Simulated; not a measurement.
Reactions of C$_{2}$H$_{3}$ClSi (`Cl[SiH]1C=C1`).

Gas-phase electronic energies from the program, PBE0-D4/def2-TZVP geometries. CCSD(T)/CBS adds triple-zeta CCSD(T) − MP2 to the extrapolated MP2 energy (def2 sets, frozen cores). This one scheme is used for every species, atoms too. DFT in def2-TZVPP. No spin–orbit coupling; open shells (•) take unrestricted orbitals. Spin–orbit coupling would lower the free atoms: a little for C, Cl, Si. Elements past krypton have def2 core potentials. Bonds to Sn are less sure, by a few kJ/mol each and by 10 to 20 or more in all where they break to atoms, as the def2 sets lack core-valence functions. Each species was taken in one conformer, which may not be the lowest.

| reaction | MP2/CBS(def2) (eV) | r2SCAN-D4 (eV) | CCSD(T)/CBS(def2) (eV) |
| --- | --- | --- | --- |
| `Cl[SiH]1C=C1` + `[OH][SnH2][F]` → `F[SiH]1C=C1` + `[OH][SnH2][Cl]` | -0.74 | -0.71 | -0.74 |
| `Cl[SiH]1C=C1` + H₂O → `O[SiH]1C=C1` + HCl | 0.05 | 0.00 | 0.01 |
| `Cl[SiH]1C=C1` → `ClC1=C[SiH2]1` | 1.61 | 1.54 | 1.60 |
| `Cl[SiH]1C=C1` + CH₄ → `C[SiH]1C=C1` + HCl | 1.14 | 1.13 | 1.09 |
| `Cl[SiH]1C=C1` + H₂S → `S[SiH]1C=C1` + HCl | 0.39 | 0.40 | 0.39 |
| `Cl[SiH]1C=C1` + H–F → `F[SiH]1C=C1` + HCl | -0.31 | -0.41 | -0.37 |
| `Cl[SiH]1C=C1` + H₂ → `C1=C[SiH2]1` + HCl | 0.97 | 0.91 | 0.86 |
| `Cl[SiH]1C=C1` + `O[SiH2]O` → `O[SiH2]O[SiH]1C=C1` + HCl | -0.10 | -0.09 | -0.14 |
| `Cl[SiH]1C=C1` → 2 C• + Cl• + 3 H• + Si• | 28.11 | 27.64 | 27.40 |

Largest T1 diagnostic: 0.014, for `[OH][SnH2][F]`.

Wall-clock times of runs on species here (2 to 12 atoms): PBE0-D4/def2-TZVPP single point (17 runs), 0.05 to 5.5 s each; r2SCAN-D4/def2-TZVPP single point (17 runs), 0.2 to 7 s each; PBE0-D4/def2-TZVP relaxation (17 runs), 0.15 to 95 s each; PBE0-D4/def2-TZVP vibrational analysis (16 runs), 0.15 s to 2.7 min each. They ran on 2 to 4 threads of various AMD EPYC, Arm Neoverse and Intel Xeon processors (where recorded). Some hosts were shared, so the times are rough. The program was a development build.
